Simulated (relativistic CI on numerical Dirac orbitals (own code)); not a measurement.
## Radial parameters of Md LXII

These numbers are calculated, not measured: Dirac-Coulomb-Breit CI, orbitals from a KLI potential per configuration, QED by a radiative potential, unscaled Slater integrals (own radial code, finite nucleus).

Slater integrals F^k, G^k are unscaled and averaged over j, outside the closed core [Ar] 3d10; ζ comes from projecting the Hamiltonian with its Breit term on Σ l·s of the shell.

- 4s2.4p6.4d4: F^2(4d,4d) = 368040, F^4(4d,4d) = 250780, ζ(4d) = 304040 cm⁻¹; <r>(4d) = 0.2697, <r^2>(4d) = 0.08339 (bohr units).
- 4s2.4p6.4d3.4f: F^2(4d,4d) = 367860, F^4(4d,4d) = 250650, ζ(4d) = 303760, F^2(4d,4f) = 372950, F^4(4d,4f) = 241230, G^1(4d,4f) = 355490, G^3(4d,4f) = 253070, G^5(4d,4f) = 188410, ζ(4f) = 66358 cm⁻¹; <r>(4d) = 0.2699, <r^2>(4d) = 0.08349, <r>(4f) = 0.2463, <r^2>(4f) = 0.06835 (bohr units).
- 4s2.4p5.4d5: ζ(4p) = 2.6468e+06, F^2(4d,4d) = 367990, F^4(4d,4d) = 250740, F^2(4p,4d) = 367040, G^1(4p,4d) = 449600, G^3(4p,4d) = 288480, ζ(4d) = 303370 cm⁻¹; <r>(4p) = 0.2689, <r^2>(4p) = 0.08235, <r>(4d) = 0.2698, <r^2>(4d) = 0.08341 (bohr units).

(1) Give the Racah parameters of the d shell in 4s2.4p6.4d4.

Averages of the first 10 configurations, taken without configuration mixing, which lowers the lowest level and can move excited configurations by several eV; other configurations of the list can lie among them:

```csv
Configuration,Parity,States,Average energy above the lowest level (eV)
4s2.4p6.4d4,even,210,230.7
4s2.4p6.4d3.4f,odd,1680,605.3
4s2.4p5.4d5,odd,1512,733.5
4s.4p6.4d5,even,504,1262.7
4s.4p6.4d4.4f,odd,5880,1633.8
4s2.4p6.4d2.4f.5s,odd,1260,1747.2
4s2.4p6.4d3.5s,even,240,1373.7
4s2.4p6.4d3.5p,odd,720,1608.5
4s2.4p6.4d3.5d,even,1200,1841.2
4s2.4p6.4d2.5s.5p,odd,540,2759.9
```

Results:

(1) B = F²/49 − 5F⁴/441 = 4668 cm⁻¹ and C = 35F⁴/441 = 19903 cm⁻¹.

Cost: the run behind this needed 1.3 s on one thread of Intel Xeon 6975P-C (Granite Rapids). The host was shared, so the time is rough.
